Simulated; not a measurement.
Species: U II. Configuration: [Rn] 5f3 7s2.

Method: scalar-relativistic Kohn-Sham, Slater X-alpha with alpha = 0.565, spin-unpolarised, spherical densities, point nucleus; computed with a radial shooting solver on a logarithmic mesh with Libxc functionals.

Energy parts (eV):
part                   energy
total              -758827.65
kinetic             893649.50
electron-nucleus  -1923652.70
Hartree             281481.14
exchange            -10305.58

Orbitals (lengths in bohr, moments of r in powers of bohr; <r^-3> diverges for s and p1/2):
orbital  occ.  eigenvalue (eV)  <r^-3>      <r^2>       <r^4>      <r>
1s          2        -115867.6       -  0.0002618   1.959e-07  0.01365
2s          2        -21643.82       -   0.003916  0.00002689  0.05735
2p          6        -17970.99   47360   0.003505  0.00002453  0.05347
3s          2        -5459.616       -    0.02511   0.0009512   0.1481
3p          6        -4441.402   11470    0.02696    0.001137   0.1524
3d         10        -3559.198    1274    0.02245   0.0008782   0.1386
4s          2        -1389.779       -     0.1162     0.01932   0.3209
4p          6        -1057.741    3011     0.1359     0.02695   0.3461
4d         10        -724.4006   304.4     0.1486     0.03400   0.3594
4f         14        -370.8824   67.73     0.1488     0.03963   0.3563
5s          2        -311.9628       -     0.4996      0.3503   0.6686
5p          6        -209.2854   713.7     0.6385      0.5833   0.7542
5d         10        -101.8465   58.28     0.8985       1.225   0.8892
5f          3          -7.6722   5.150      2.955       21.61    1.529
6s          2         -52.4213       -      2.438       8.543    1.477
6p          6         -27.9739   113.8      3.769       21.31    1.830
7s          2          -8.5690       -      16.22       389.1    3.805

The highest occupied level is 5f at -7.672 eV. Summed over all electrons, <r^2> = 87.68 bohr^2, which gives a Langevin (diamagnetic) susceptibility term of -69.4 x 10^-6 cm^3/mol.

Timing: the calculation behind this took 0.17 s (wall time) on one thread (processor not recorded).
